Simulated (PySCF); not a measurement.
Al(H)2(F)(OMe2) (C₂H₈AlFO), SMILES COC.[F][AlH2] (of its parts, which are bonded in the computed structure), neutral, multiplicity 1. Atoms are numbered in the order given.

```xyz
13

Al     0.2693    -1.2473    -0.1169
H      1.6358    -1.5844     0.6265
H      0.1218    -1.4465    -1.6938
F     -1.1675    -1.4810     0.7566
C      1.3584     1.4631    -0.4890
O      0.2602     0.7217     0.0340
C     -0.9979     1.4031     0.0295
H      1.4779     2.3958     0.0840
H      2.2544     0.8394    -0.3689
H      1.1956     1.6897    -1.5556
H     -1.2877     1.6519    -1.0049
H     -0.9157     2.3194     0.6344
H     -1.7203     0.7082     0.4736
```
Charge 0, spin multiplicity 1.

Coordinates come from a ωB97X-D3(BJ)/def2-SVP optimisation. The structure was generated by enumeration; whether it is a known compound was not checked.

Two levels are set side by side: PBE/pcSseg-1 (PySCF) and PBE0/pcSseg-1 (PySCF). GIAO shifts against CFCl3 (¹⁹F), H2O (¹⁷O), TMS (¹H), TMS (¹³C) at the same level; non-relativistic, no solvent, atoms listed together averaged. Differences are taken from unrounded values.

```csv
quantity,PBE0
"δ(¹H) of H2, H3 (ppm)",4.21
δ(¹⁹F) of F4 (ppm),-201.7
δ(¹⁷O) of O6 (ppm),4.9
```

Problem. What does PBE give, and how far is it from PBE0? (Estimate from the structure and the level; the computed values follow.)

Solution. 
```csv
quantity,PBE,PBE minus PBE0
"δ(¹H) of H2, H3 (ppm)",4.39,0.18
δ(¹⁹F) of F4 (ppm),-215.4,-13.7
δ(¹⁷O) of O6 (ppm),18.2,13.3
```

Rough cost on one machine, each run with all the roots and properties that it gave: PBE0 against PBE within a factor of 2.
